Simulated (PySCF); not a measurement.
Gas-phase equilibrium of 1 mol NF₃, 10 mol H₂O at 2000 K and 1.01 bar, among 26 species (NH, O₂, F₂, N₂, O, NO, F, HO₂, HOF, H₂O, H, FO, H₂O₂, O₃, HF, H₂, N₂H₂, NH₂OH, N, N₂O, NH₃, F₂O, NO₂, NF₃, NH₂, OH). Only gases are allowed; each row takes one source of thermochemistry for all species, and Cantera finds the minimum.

Computed with PySCF and rigid-rotor harmonic-oscillator thermochemistry at 1 bar. The comparison is the NASA 1993 polynomial table, which mixes measured and estimated data. † marks an energy on the PBE0/def2-TZVP geometry and frequencies; other levels use their own. MP2 and CCSD(T) freeze the core. Open shells (unrestricted) among the columns below: O₂ (multiplicity 3), OH (multiplicity 2, electronic degeneracy 4); the rest are closed-shell singlets. Spin-orbit splitting is ignored; it lowers the true energy and changes the entropy of OH. MP2 isn't extrapolated to the basis-set limit. CCSD(T) isn't extrapolated to the basis-set limit. The harmonic model lacks anharmonicity and excited electronic states, which grow with temperature; levels with a mode under 35 cm⁻¹ are left out. The table's entry may be an old estimate for OH (not checked at source).

Molecules larger than those listed are left out. Also missing: (HF)n, which can matter at low temperature or high pressure. Table species left out: FO2, HNO, HNO2, HNO3, H2F2, H3F3, H4F4, NF, NF2, NO3, N2H4.

Mole fractions:

| thermochemistry | x H₂O | x HF | x O₂ | x N₂ | x H₂ | x OH |
|---|---|---|---|---|---|---|
| table | 0.66 | 0.23 | 0.058 | 0.039 | 0.00079 | 0.0038 |
| BLYP/def2-TZVP† | 0.65 | 0.23 | 0.063 | 0.038 | 0.011 | 0.0036 |
| CCSD(T)/def2-TZVPP† | 0.66 | 0.23 | 0.057 | 0.039 | 0.0012 | 0.0063 |
| MP2/def2-SVP† | 0.66 | 0.23 | 0.060 | 0.039 | 0.0038 | 0.0028 |
| MP2/def2-TZVPP† | 0.66 | 0.24 | 0.058 | 0.039 | 0.00060 | 0.0020 |
| PBE0/def2-QZVP† | 0.66 | 0.23 | 0.058 | 0.039 | 0.0015 | 0.0050 |
| PBE0/def2-TZVP | 0.66 | 0.23 | 0.058 | 0.039 | 0.0031 | 0.0051 |
The most sensitive of these is H₂: it spans a factor of 10^1.3 over these rows; at this temperature one factor of ten is RT ln 10 = 38 kJ/mol.
